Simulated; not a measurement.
**Question.** Name a neutral molecule of C, O, S, Si and H with LUMO energy (PBE0/def2-TZVPP) between 0.20 and 0.50 eV and size of the dipole moment (PBE/def2-TZVPP) between 1.95 and 2.25 D (PBE0-D4/def2-TZVP geometry).

**Answer.** `CSC(O)[SiH3]` (0.30 eV, 2.06 D); `CSC[SiH2]O` (0.23 eV, 2.03 D); `OCO[SiH2]S` (0.37 eV, 1.96 D); `CO[SiH](O)S` (0.48 eV, 2.05 D). Other molecules can fit too; these were computed, each in one conformer that needn't be the lowest.

Wall-clock time of a run on species here: PBE0-D4/def2-TZVP vibrational analysis, 3.4 min. It ran on 4 threads (processor not recorded). Development build of the program.
